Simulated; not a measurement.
Pulling on the Mg1–H2 bond in H2MgSe (SMILES [MgH][SeH]) (multiplicity 1 held, fragments rigid). Energies count from the point at 1.689 Å.
Geometry at that point (charge 0, multiplicity 1):
```xyz
4

Mg    -0.910    -0.799    -1.250
H     -1.792    -1.578    -2.461
Se     0.356     0.356     0.480
H      0.612    -0.934     1.148
```

Restricted levels (R-, RO-) in cc, def2 and unpolarised 6-31G sets keep to the state of the molecule at rest. Active spaces are followed from a long bond inwards. Curves can end on different states.

Frozen-core correlation. Filled d and f shells under p-block atoms count as core.

The values were computed with an electronic-structure code.

R-PBE/def2-TZVPPD gives 374.3 kJ/mol for the energy at R = 5.405 Å.

Problem. How do the other levels lie against it? Give each less PBE: R-r2SCAN/def2-TZVPPD, R-wB97X-V/def2-TZVPPD, R-MP2/def2-TZVPPD, R-CCSD(T)/def2-TZVPPD, SC-NEVPT2 on CASSCF(2,2)/def2-TZVPPD, FIC-MRCISD+Q on CASSCF(2,2)/def2-TZVPPD.

Solution. R-r2SCAN/def2-TZVPPD 34.6; R-wB97X-V/def2-TZVPPD 148.0; R-MP2/def2-TZVPPD 44.8; R-CCSD(T)/def2-TZVPPD -111.6; SC-NEVPT2 on CASSCF(2,2)/def2-TZVPPD -97.5; FIC-MRCISD+Q on CASSCF(2,2)/def2-TZVPPD -79.9 kJ/mol. 3 of 6 lie above PBE; the widest gap is to R-wB97X-V/def2-TZVPPD. With the bond pulled this far, restricted CCSD(T) breaks down: its value, which here falls below both multireference levels, shows a failure of the method and is not the bond's true energy.

Doubts at one or more of the structures used: a restricted determinant that unrestricted orbitals would lower (R-PBE/def2-TZVPPD, R-r2SCAN/def2-TZVPPD, R-wB97X-V/def2-TZVPPD, R-MP2/def2-TZVPPD, R-CCSD(T)/def2-TZVPPD); other coupled-cluster roots lie near (R-CCSD(T)/def2-TZVPPD); T1 above 0.05 (R-CCSD(T)/def2-TZVPPD).
